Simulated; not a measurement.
## Ligand exchange: C3H8Sn + C2HClF2 → C2H5FSn + C3H4ClF

Species: C3H8Sn `C=[CH][SnH2][CH3]`, singlet; C2HClF2 `F/C=C(\F)Cl`, singlet; C2H5FSn `C=[CH][SnH2][F]`, singlet; C3H4ClF `C/C(Cl)=C/F`, singlet. The partners trade CH3 for F: Sn–CH3 and C–F bonds give way to Sn–F and C–CH3.

Shapes, held fixed at every level: PBE0-D4/def2-TZVP. Flexible molecules stand in one conformer, not always the lowest. Programs: an electronic-structure code. Electronic energies: no zero-point or thermal term.

| level | kind | ΔE (kJ/mol) | less CCSD(T)/def2-TZVPP |
| --- | --- | --- | --- |
| HF/def2-TZVPP | Hartree–Fock | -160.3 | -17.4 |
| r2SCAN-D4/def2-TZVPP | meta-GGA | -146.2 | -3.3 |
| PBE0-D4/def2-TZVPP | global hybrid | -141.5 | +1.4 |
| wB97M-V/def2-TZVPP | range-separated hybrid | -145.5 | -2.6 |
| MP2/def2-TZVPP | perturbation theory | -150.0 | -7.1 |
| CCSD/def2-TZVPP | coupled cluster or CI | -144.9 | -2.0 |
| CCSD(T)/def2-TZVPP | coupled cluster or CI | -142.9 | 0.0 |

The highest level, CCSD(T)/def2-TZVPP, gives ΔE = -142.9 kJ/mol; the levels span -160.3 to -141.5. The column of differences is taken from that level and isn't an error. No measured value is set beside it here. For atoms past krypton def2 sets carry core potentials with scalar relativity. Outer-core shells of Sn are correlated, in sets that cover them unevenly.

Timing: 19 timed runs behind this (inputs of 6 to 12 atoms) took 0.75 s to 2 min of wall time each (median 4.8 s), on 2 to 4 threads of AMD EPYC 9R45 or Intel Xeon Platinum 8581C (where recorded). Of these: PBE0-D4/def2-TZVPP single point (4 runs), 0.75 to 3.2 s each; CCSD(T)/def2-TZVPP single point (4 runs), 21 s to 2 min each. This isn't a like-for-like benchmark. Some hosts were shared, and the program was a development build.
